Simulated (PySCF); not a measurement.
Isomers of CH3BO2. All species are isolated molecules in the gas phase. One relaxed conformer stands for each flexible species; it need not be the lowest. Strings in code marks are SMILES.

Computed with PBE-D3(BJ)/def2-TZVP // B3LYP-D3(BJ)/def2-TZVP (PySCF). Excitations are Tamm–Dancoff values on a coarser integration grid. The basis has no diffuse functions, so Rydberg states are missing or too high.

```
species                        LUMO (eV)  S1 oscillator strength  T1 excitation (TDA) (eV)  S1 excitation (TDA) (eV)
-----------------------------  ---------  ----------------------  ------------------------  ------------------------
`COB=O`                            -0.79                   0.019                      6.41                      6.69
`O=COB` (B–O–C–O torsion 29°)        [?]                   0.001                      4.29                       [?]
`OC(=B)O`                            [?]                   0.000                      1.39                      2.01
`O=C(O)B`                            [?]                   0.056                      3.35                      4.49
```

Some entries are withheld; supply them.


- `O=COB` (B–O–C–O torsion 29°), LUMO (eV): -2.66
- `O=COB` (B–O–C–O torsion 29°), S1 excitation (TDA) (eV): 4.64
- `OC(=B)O`, LUMO (eV): -2.86
- `O=C(O)B`, LUMO (eV): -3.05
